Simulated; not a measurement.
A set of 12 reactions (group exchange), with CCSD(T)/CBS values in kJ/mol:

| reaction | ΔE |
| --- | --- |
| `[SiH3]N[CH2][GeH3]` + `CN=C(F)F` → `FC(F)=N[SiH3]` + `CN[CH2][GeH3]` | -5.9 |
| `[SiH3]BOCS` + `[CH3][Zn][F]` → `[F][Zn][BH][SiH3]` + `COCS` | 214.4 |
| `O=[CH][SnH2][OH]` + `[GaH3]` → `O=[CH][GaH2]` + `[OH][SnH3]` | -1.0 |
| `NBO[SiH3]` + `CSC(C)N` → `CSBO[SiH3]` + `CC(N)N` | 68.3 |
| `NBO[SiH3]` + `C=C(C=S)CF` → `C=C([SiH3])C=S` + `NBOCF` | 134.7 |
| `NC(F)[SiH2]O` + CH₄ → `C[SiH2]C(N)F` + H₂O | 89.9 |
| `FC[SiH2][NH][AlH2]` + `C/C=C/S` → `FC[SiH2]S` + `C/C=C\[NH][AlH2]` | 26.3 |
| `COBCCl` + `C[CH2][ZnH]` → `CO[BH][ZnH]` + `CCCCl` | 32.2 |
| `B[SiH](C)C` + SiH₄ → `B[SiH](C)[SiH3]` + CH₄ | -17.1 |
| `C[SiH2][SiH](F)Cl` + SiH₄ → `C[SiH2][SiH](F)[SiH3]` + HCl | 110.6 |
| `CC[CH2][ZnH]` + `C#C` → `C#[C][ZnH]` + `CCC` | -78.9 |
| `OB(Cl)O[SiH3]` + CH₄ → `CB(Cl)O[SiH3]` + H₂O | 116.9 |

Gas-phase electronic energies from the program, PBE0-D4/def2-TZVP geometries. CBS: MP2 limit from def2 TZ/QZ plus the TZ coupled-cluster correction, frozen cores. This one scheme is used for every species. Double bonds are as drawn, so ΔE can hold a change between cis and trans. DFT in def2-TZVPP. B3LYP here is the variant with VWN-RPA as its local correlation; programs differ in this. Elements past krypton have def2 core potentials. For Ga, Ge, Sn outer-core shells are correlated without core-valence functions, which leaves a few kJ/mol of doubt a bond. Scalar relativity is left out up to krypton. Each species was taken in one conformer, which may not be the lowest. Close contacts that the SMILES don't draw, and that count in the energies: Al···F 2.01 Å in `FC[SiH2][NH][AlH2]`.

(1) Give the mean, mean absolute and largest difference (level minus CCSD(T)/CBS, kJ/mol) for: PBE-D4, r2SCAN-D4, B3LYP-D4, ωB97X-V, B2PLYP, PBE0, HF/def2-TZVPP, CCSD(T)/def2-TZVPP, HF/def2-QZVPP, MP2/def2-QZVPP, SCS-MP2/def2-QZVPP, HF/CBS(def2), MP2/CBS(def2), CCSD/CBS(def2). (Best estimate.)

The largest T1 diagnostic in the set is 0.017, for `O=[CH][GaH2]` (customary mark 0.02).

CCSD(T)/CBS is a level of theory with its own doubt, and the functionals carry their triple-zeta basis error, so these figures describe this set and don't rank the functionals.

## Answers

(1) The calculation gave: 
```json
{"level": "PBE-D4", "mean": "-6.7", "mean absolute": "7.5", "largest": "-20.9"}
{"level": "r2SCAN-D4", "mean": "-0.9", "mean absolute": "3.8", "largest": "-9.0"}
{"level": "B3LYP-D4", "mean": "-0.2", "mean absolute": "3.6", "largest": "-10.7"}
{"level": "ωB97X-V", "mean": "-1.5", "mean absolute": "3.2", "largest": "-6.7"}
{"level": "B2PLYP", "mean": "1.4", "mean absolute": "4.4", "largest": "10.9"}
{"level": "PBE0", "mean": "-4.6", "mean absolute": "5.4", "largest": "-17.6"}
{"level": "HF/def2-TZVPP", "mean": "3.0", "mean absolute": "11.0", "largest": "-24.9"}
{"level": "CCSD(T)/def2-TZVPP", "mean": "-0.6", "mean absolute": "2.2", "largest": "-6.3"}
{"level": "HF/def2-QZVPP", "mean": "3.6", "mean absolute": "10.9", "largest": "-23.8"}
{"level": "MP2/def2-QZVPP", "mean": "3.1", "mean absolute": "3.8", "largest": "10.9"}
{"level": "SCS-MP2/def2-QZVPP", "mean": "3.1", "mean absolute": "4.2", "largest": "10.0"}
{"level": "HF/CBS(def2)", "mean": "3.7", "mean absolute": "10.8", "largest": "-23.7"}
{"level": "MP2/CBS(def2)", "mean": "3.2", "mean absolute": "3.7", "largest": "10.2"}
{"level": "CCSD/CBS(def2)", "mean": "0.5", "mean absolute": "1.4", "largest": "2.9"}
```

Wall times of runs on species here (2 to 14 atoms): PBE-D4/def2-TZVPP single point (43 runs), 0.25 to 4 s each on 2 to 4 threads, plus one NVIDIA H100 GPU for one of the runs; B3LYP-D4/def2-TZVPP single point (43 runs), 0.25 to 7 s each on 2 to 4 threads, plus one NVIDIA H100 GPU for one of the runs; wB97X-V/def2-TZVPP single point (43 runs), 0.5 to 12 s each on 2 to 4 threads, plus one NVIDIA H100 GPU for one of the runs; CCSD(T)/def2-QZVPP single point (8 runs), 0.95 s to 1.9 min each on 2 to 4 threads, plus one NVIDIA H100 GPU for one of the runs; PBE0-D4/def2-TZVP relaxation (43 runs), 0.65 to 81 s each on 2 to 4 threads, plus one NVIDIA H100 GPU for one of the runs; CCSD(T)/def2-TZVPP single point (37 runs), 0.25 s to 7.6 min each on 2 to 4 threads, plus one NVIDIA H100 GPU for 3 of the runs. They ran on various AMD EPYC, Arm Neoverse and Intel Xeon processors (where recorded). Some hosts and some GPUs were shared, and the program was a development build.
